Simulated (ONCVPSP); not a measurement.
Scattering properties, ONCV potential for actinium (Ac)

Ac (Z = 89), optimised norm-conserving Vanderbilt (ONCV), made with ONCVPSP 4.0.1 (PBE, scalar-relativistic). Core [Xe] 4f14 5d10 6s2, reference 6p6 6d2 7s1. Waves: 7s: rc 3.50 bohr, ncon 4, nbas 7, qcut 1.6 1/bohr, 2 projectors, debl 0.3 Ha; 6p: rc 2.60 bohr, ncon 3, nbas 8, qcut 4.9 1/bohr, 3 projectors, debl 0.6 Ha; 6d: rc 4.00 bohr, ncon 3, nbas 8, qcut 3.7 1/bohr, 3 projectors, debl 1.6 Ha; f scattering state at 0.33 Ha: rc 3.75 bohr, ncon 4, nbas 8, qcut 3.4 1/bohr, 2 projectors, debl 2.9 Ha. Local part: polynomial inside 1.75 bohr (lpopt 5, dvloc0 2 Ha). Core correction: polynomial model core, fcfact 0.6.

In the p channel the program set the typed energies aside and used -0.713, 0.250, 0.850 Ha.

The phase is arctan(r·R′/R) of the radial function R(r), unwrapped; energies in Ha, scanned from -2 to 5 Ha. A pole is an energy at which the radial function vanishes at the test radius. The pseudo phase is shifted by a multiple of π to meet the all-electron one at the reference energy, and phase errors are pseudo minus all-electron; the curves can meet again beyond the range given. Levels narrower than the energy grid can be missing from the lists of poles.

```tsv
channel	radius (bohr)	reference energy (Ha)	poles, all-electron	poles, pseudo	unbroken range about the reference energy with phases within 0.05 rad	phase error 1 Ha above the reference energy (rad)
s	3.56	-0.13	-1.45, 0.71, 3.52	-1.98, 0.67, 1.06, 3.74	-1.4 to 0.8	-0.447
p	2.64	-0.71	-0.30, 3.83	-0.30, 3.81	the whole range	+0.000
d	4.06	-0.07	0.12, 1.61, 3.97	0.12, 1.61, 3.97	the whole range	+0.000
f	3.80	0.33	0.08, 1.26, 3.29	0.63, 3.29	0.3 to 0.4	-0.829
```

Note: ghosts flagged at negative energy: s at -53.8 eV; GHOST(+) flagged for s at 25.8 eV, p at 178.0 eV. A true bound ghost makes a file unfit for plane-wave use.

Phases in the d channel:

| E (Ha) | all-electron | pseudo |
| --- | --- | --- |
| -1.98 | 1.426 | 1.426 |
| -1.62 | 1.408 | 1.408 |
| -1.26 | 1.380 | 1.380 |
| -0.90 | 1.331 | 1.331 |
| -0.54 | 1.212 | 1.212 |
| -0.18 | 0.045 | 0.045 |
| 0.18 | -1.636 | -1.636 |
| 0.54 | -2.228 | -2.227 |
| 0.90 | -4.361 | -4.361 |
| 1.26 | -4.619 | -4.619 |
| 1.62 | -4.713 | -4.713 |
| 1.98 | -4.796 | -4.796 |
| 2.34 | -4.978 | -4.978 |
| 2.70 | -7.108 | -7.108 |
| 3.06 | -7.695 | -7.695 |
| 3.42 | -7.788 | -7.788 |
| 3.78 | -7.835 | -7.835 |
| 4.14 | -7.871 | -7.871 |
| 4.50 | -7.912 | -7.913 |
| 4.86 | -7.984 | -7.995 |

The ONCVPSP run behind this needed 7.7 s of wall time on one thread (processor not recorded).
